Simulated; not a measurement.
The numbers below are computed, except where a source is named.
Bk32+, 65 electrons, occupied as [Kr] 4d10 4f14 5s2 5p3. Level of theory: Dirac Kohn-Sham, BLYP, spin-unpolarised, spherical densities, finite nucleus; open shells are shared between the two j in proportion to 2j + 1; Fermi nuclear charge, rms radius 5.82 fm (estimated from 0.836 A^(1/3) + 0.57 fm) (a radial shooting solver on a logarithmic mesh with Libxc functionals).

Radial electron density D(r) = 4 pi r^2 rho(r):

r (bohr),D(r) (e/bohr)
0.002165,73.56
0.00282,94.17
0.003672,116.0
0.004743,135.6
0.006176,150.3
0.008042,155.3
0.01039,150.1
0.01353,139.4
0.01761,135.2
0.02275,147.7
0.02963,174.0
0.03827,189.5
0.04983,175.7
0.06489,153.5
0.08382,163.8
0.1091,185.5
0.1421,157.4
0.1836,118.4
0.239,127.6
0.3113,122.9
0.4021,72.79
0.5236,32.02
0.6763,13.35
0.8806,3.007
1.147,0.2278
1.481,0.004842

D(r) has 4 maxima, at r = 0.00798, 0.0389, 0.110, 0.270 bohr, and minima at 0.0168, 0.0686, 0.196 bohr, inside which lie 2.11, 10.79, 30.43 electrons.

The calculation behind this took 0.12 s (wall time) on one thread (processor not recorded).
